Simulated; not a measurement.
## Telling isomers of ClFGaH2NSi apart by their spectra

These gas-phase data were calculated for one isomer of ClFGaH2NSi at r2SCAN-D4/def2-SVP (harmonic, unscaled wavenumbers; equilibrium rotational constants with average atomic masses):

- rotational constants: 6.944, 0.787, 0.7069 GHz
- all wavenumbers above 1500 cm⁻¹: 3500, 2073

Candidates:

(1) `F[Si][NH][GaH][Cl]`, a singlet
(2) `F[Si@@H](Cl)[NH][Ga]`, a singlet

Task: Which structure fits?

Result: Candidate (1). The band at 2073 cm⁻¹ lies where the Ga–H stretch is expected; (2) has no mode between 1700 and 2150 cm⁻¹.

The same quantities for all candidates:

```
     rotational constants (GHz)  wavenumbers above 1500 cm⁻¹  E above the lowest, r2SCAN-D4/def2-SVP (kcal/mol)
(1)        6.944, 0.787, 0.7069                   3500, 2073                                               22.0
(2)        3.293, 1.191, 0.9401                   3565, 2287                                                0.0
```

Harmonic stretches to hydrogen usually lie a few per cent above observed fundamentals. Each candidate is one conformer. Programs: an electronic-structure code.

Cost: 4 timed runs behind this (inputs of 7 atoms) needed 1.4 to 44 s of wall time each, on 2 threads of Intel Xeon 6975P-C (Granite Rapids). Launch command: `dft run input.yaml --threads 2 --pin off --max-ram 4350MiB --events-out events.jsonl --progress --plain --runs-dir runs`. The hosts were shared, so the times are rough. The program was a development build.
